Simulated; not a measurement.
Reactions of CH$_{6}$FNSi$_{2}$, SMILES `F[SiH]1NC1[SiH3]`.

Gas-phase electronic energies from the program, PBE0-D4/def2-TZVP geometries. CBS: MP2 limit from def2 TZ/QZ plus the TZ coupled-cluster correction, frozen cores. This one scheme is used for every species, atoms too. DFT in def2-TZVPP. No spin–orbit coupling; open shells (•) take unrestricted orbitals. Spin–orbit coupling would lower the free atoms: a little for C, F, Si. Elements past krypton have def2 core potentials. For Sc, Sn outer-core shells are correlated without core-valence functions, so the limit isn't a true one: a few kJ/mol of doubt a bond, and 10 to 20 or more in all where bonds break to atoms. Scalar relativity is left out up to krypton. Each species was taken in one conformer, which may not be the lowest.

```csv
reaction,B2PLYP (kcal/mol),PBE0-D4 (kcal/mol),ωB97X-V (kcal/mol)
`F[Si@H]1N[C@@H]1[SiH3]` + `CC[SiH](F)[SiH3]` → `F[SiH]([SiH3])C[SiH3]` + `C[C@@H]1N[Si@@H]1F`,-4.4,-5.1,-4.9
`F[Si@H]1N[C@@H]1[SiH3]` + `C[SiH2][B](C)[AlH2]` → `C[SiH2][B]([AlH2])[SiH3]` + `C[C@@H]1N[Si@@H]1F`,7.2,5.7,6.5
`F[Si@H]1N[C@@H]1[SiH3]` + `NBO` → `OBN[SiH3]` + `F[SiH]1CN1`,-10.2,-8.2,-9.8
`F[Si@H]1N[C@@H]1[SiH3]` → C• + F• + 6 H• + N• + 2 Si•,904.3,910.9,922.8
`F[Si@H]1N[C@@H]1[SiH3]` → `F[SiH]1CN1` + `[SiH2]`,56.0,60.2,59.5
`F[Si@H]1N[C@@H]1[SiH3]` + `CC(O)N[SiH3]` → `OC([SiH3])N[SiH3]` + `C[C@@H]1N[Si@@H]1F`,8.2,8.1,8.4
`F[Si@H]1N[C@@H]1[SiH3]` + `[OH][Sn][F]` → `[F][Sn][O][SiH3]` + `F[SiH]1CN1`,-26.7,-23.5,-25.8
`F[Si@H]1N[C@@H]1[SiH3]` → `FC1([SiH3])N[SiH2]1`,51.7,49.1,49.8
`F[Si@H]1N[C@@H]1[SiH3]` + `[OH][Sc]([F])[Cl]` → `[F][Sc]([Cl])[O][SiH3]` + `F[SiH]1CN1`,-25.9,-22.5,-24.4
`F[Si@H]1N[C@@H]1[SiH3]` + `C#CCC` → `C#CCC[SiH3]` + `F[SiH]1CN1`,3.8,3.8,3.4
```

Q: Give the CCSD(T)/CBS values in the same order. (Estimate.)

A: Computed: -4.8, 6.5, -9.5, 917.2, 57.9, 8.9, -25.3, 53.1, -25.0, 4.0 kcal/mol.

Largest T1 diagnostic: 0.018, for `[OH][Sn][F]`.

Wall times of runs on species here (3 to 15 atoms): PBE0-D4/def2-TZVPP single point (19 runs), 0.25 to 6.5 s each on 2 to 4 threads, plus one NVIDIA H100 GPU for one of the runs; PBE0-D4/def2-TZVP vibrational analysis (10 runs), 0.9 s to 4.4 min each on 2 to 4 threads, plus one NVIDIA H100 GPU for one of the runs. They ran on various AMD EPYC, Arm Neoverse and Intel Xeon processors (where recorded). Some hosts and some GPUs were shared, and the program was a development build.
